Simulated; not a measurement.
Several starts with the same atoms were relaxed. [CH3]−. Multiplicity 1 throughout.

The numbers are results of PBE0-D3(BJ)/def2-TZVPD, restricted, not measurements.

|  | start | first stationary point | final structure | point group | ΔE (kcal/mol) |
|---|---|---|---|---|---|
| A | T-shaped | minimum | same bonds, pyramidal, angles summing to 314° | C3v | 0.0 |
| B | pyramidal, angles summing to 284° | minimum | same bonds, pyramidal, angles summing to 314° | C3v | 0.0 |
| C | trigonal planar | first-order saddle (D3h; trigonal planar; against the end: sorted bond angles differing by up to 15°) | same bonds, pyramidal, angles summing to 314° | C3v | 0.0 |

A symmetric start tends to keep its symmetry and may stop on a saddle point; such points were followed down their imaginary modes. ΔE is the electronic energy of the final structure above the lowest one found. Bonds are judged by distance (1.2 times the sum of covalent radii, 1.32 for bridging hydrogen, 1.5 where pieces are held stiffly; atoms across a flat four-ring of two O, N, S or halogen bridges, and doubly bridged s-block atoms, are not joined). These are local relaxations, not a global search.
A: The run left the plane of its flat start without a push: numerical noise or an electronic solution of lower symmetry broke it.
